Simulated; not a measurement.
Reactions of C$_{3}$H$_{6}$OS, SMILES `C=C(O)SC`.

Calculated with an electronic-structure code (gas phase, PBE0-D4/def2-TZVP geometries, no zero-point term in ΔE). CCSD(T)/CBS adds triple-zeta CCSD(T) − MP2 to the extrapolated MP2 energy (def2 sets, frozen cores). This one scheme is used for every species, atoms too. Functionals use def2-TZVPP. Open shells (•) are unrestricted, without spin–orbit coupling. Spin–orbit coupling would lower the free atoms: a little for C, O, S. Each species was taken in one conformer, which may not be the lowest.

| reaction | CCSD(T)/CBS(def2) (eV) |
| --- | --- |
| `C=C(O)SC` → `C/C(S)=C/O` | -0.11 |
| `C=C(O)SC` + SiH₄ → `C=C([SiH3])SC` + H₂O | -0.66 |
| `C=C(O)SC` → `CCSC=O` | ? |
| `C=C(O)SC` → `[CH2]` (triplet) + `C=C(O)S` | ? |
| `C=C(O)SC` → `SC1COC1` | 0.68 |
| `C=C(O)SC` → `CCC(=O)S` | -0.86 |
| `C=C(O)SC` + `CCC(=O)O` → `CCC(=O)OC` + `C=C(O)S` | 0.42 |
| `C=C(O)SC` → 3 C• + 6 H• + O• + S• | 44.26 |
| `C=C(O)SC` + HCl → `C=C(O)Cl` + CH₃SH | 0.33 |
| `C=C(O)SC` + H₂O → `C=C(O)O` + CH₃SH | ? |

Problem. Fill in the missing values. (Estimate.)

Solution. The calculation gave: `C=C(O)SC` → `CCSC=O`: -0.65 eV; `C=C(O)SC` → `[CH2]` (triplet) + `C=C(O)S`: +4.49 eV; `C=C(O)SC` + H₂O → `C=C(O)O` + CH₃SH: +0.17 eV.

Largest T1 diagnostic: 0.015, for `CCSC=O`.

Wall times of runs on species here: CCSD(T)/def2-TZVPP single point (16 runs), 0.25 s to 3.7 min each. They ran on 2 to 4 threads of various AMD EPYC, Arm Neoverse and Intel Xeon processors (where recorded), plus one NVIDIA H100 GPU for one of the runs. Some shared hosts and GPUs; development build.
